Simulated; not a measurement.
The numbers below are computed, except where a source is named.
Dispersion coefficients C6 (hartree bohr^6) between ground-configuration atoms and ions, from the Casimir-Polder integral (3/pi) of alpha_A(iw) alpha_B(iw). Level of theory: scalar-relativistic Kohn-Sham, exchange-only LDA, spin-polarised, spherical densities, finite nucleus; open shells are filled with parallel spins first (spin-orbit coupling, left out, can overturn this in heavy ions); Fermi nuclear charge, rms radius of each element as measured or else 0.836 A^(1/3) + 0.57 fm (a radial shooting solver on a logarithmic mesh with Libxc functionals). Response by self-consistent Sternheimer equations with the Hartree and adiabatic exchange-only LDA kernel, the relativistic mass of each level held fixed and spin-orbit coupling left out. For heavy and open-shell atoms this level of theory can miss by tens of per cent.

| C6 | Bh | Eu3+ | Eu+ | Sb3+ | Kr | Hg+ | Lr3+ | Ca+ |
|---|---|---|---|---|---|---|---|---|
| Bh | 735.6 |  |  |  |  |  |  |  |
| Eu3+ | 138.4 | 35.14 |  |  |  |  |  |  |
| Eu+ | 677.5 | 113.5 | 676.5 |  |  |  |  |  |
| Sb3+ | 181.1 | 40.07 | 155.6 | 48.67 |  |  |  |  |
| Kr | 326.9 | 68.11 | 283.9 | 85.22 | 152.3 |  |  |  |
| Hg+ | 319.3 | 68.66 | 278.4 | 84.39 | 148.7 | 146.9 |  |  |
| Lr3+ | 143.5 | 38.04 | 116.7 | 42.55 | 71.12 | 72.54 | 41.65 |  |
| Ca+ | 565.2 | 88.05 | 581.8 | 125.0 | 230.5 | 225.4 | 89.54 | 506.5 |

Static polarisabilities (bohr^3): Bh ([Rn] 5f14 6d5 7s2) 56.91, Eu3+ ([Xe] 4f6) 6.173, Eu+ ([Xe] 4f7 6s1) 76.89, Sb3+ ([Kr] 4d10 5s2) 10.14, Kr ([Kr]) 19.28, Hg+ ([Xe] 4f14 5d10 6s1) 19.28, Lr3+ ([Rn] 5f14) 6.071, Ca+ ([Ar] 4s1) 72.10. The combination rule 2 Ca Cb / ((alpha_b/alpha_a) Ca + (alpha_a/alpha_b) Cb) gives 70.40 for Lr3+-Kr, against 71.12 from the integral.

Cost: 8 timed runs behind this took 0.64 to 6.4 s of wall time each (median 1.7 s), on one thread (processor not recorded).
